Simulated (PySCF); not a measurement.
# The 15-electron isoelectronic series, spin-free X2C

All values are computed (PySCF 2.14, energy differences of UHF-based or UKS calculations, no spin-orbit coupling). Each ion has its own even-tempered basis scaled to its charge (17s12p4d4f for the first); frozen: 1s2. Ionisation energies in eV.

| ion | configuration | UHF | LDA | PBE | PBE0 | r2SCAN | MP2 (outer shells) | CCSD (outer shells) | NIST (with spin-orbit, Breit and QED) |
| --- | --- | --- | --- | --- | --- | --- | --- | --- | --- |
| Os⁶¹⁺ | [Ne] 3s2 3p3 (4S) | 6650.7 | 6650.0 | 6651.2 | 6651.5 | 6652.8 | 6651.3 | 6651.3 | 6503 ± 12 (t) |
| Ir⁶²⁺ | [Ne] 3s2 3p3 (4S) | 6864.8 | 6864.1 | 6865.3 | 6865.6 | 6866.9 | 6865.5 | 6865.4 | 6708 ± 15 (t) |
| Pt⁶³⁺ | [Ne] 3s2 3p3 (4S) | 7082.5 | 7081.8 | 7083.1 | 7083.3 | 7084.7 | 7083.2 | 7083.2 | 6918 ± 19 (t) |
| Au⁶⁴⁺ | [Ne] 3s2 3p3 (4S) | 7304.2 | 7303.4 | 7304.7 | 7304.9 | 7306.4 | 7304.9 | 7304.8 | 7130 ± 24 (t) |
| Hg⁶⁵⁺ | [Ne] 3s2 3p3 (4S) | 7529.7 | 7528.8 | 7530.1 | 7530.4 | 7531.8 | 7530.4 | 7530.3 | 7350 ± 30 (t) |
| Tl⁶⁶⁺ | [Ne] 3s2 3p3 (4S) | 7758.9 | 7757.9 | 7759.3 | 7759.6 | 7761.1 | 7759.6 | 7759.5 | 7570 ± 40 (t) |
| Pb⁶⁷⁺ | [Ne] 3s2 3p3 (4S) | 7992.0 | 7991.0 | 7992.5 | 7992.7 | 7994.2 | 7992.8 | 7992.8 | 7790 ± 40 (t) |
| Bi⁶⁸⁺ | [Ne] 3s2 3p3 (4S) | 8229.0 | 8227.9 | 8229.4 | 8229.7 | 8231.3 | 8229.7 | 8229.6 | 8010 ± 50 (t) |
| Po⁶⁹⁺ | [Ne] 3s2 3p3 (4S) | 8470.0 | 8468.8 | 8470.4 | 8470.7 | 8472.2 | 8470.7 | 8470.7 | 8240 ± 50 (t) |
| At⁷⁰⁺ | [Ne] 3s2 3p3 (4S) | 8714.9 | 8713.7 | 8715.3 | 8715.6 | 8717.2 | 8715.7 | 8715.7 | 8480 ± 60 (t) |

Each ion has its own basis, so a series isn't perfectly smooth.

NIST values marked (s) are semi-empirical, (t) theoretical. Open shells are high-spin determinants of the terms that Hund's rules give; for the heavier ions, far from LS coupling, these are not the ground levels.

Spin-orbit coupling of the open shells is absent from the calculated values and included in NIST's; it grows fast with Z.
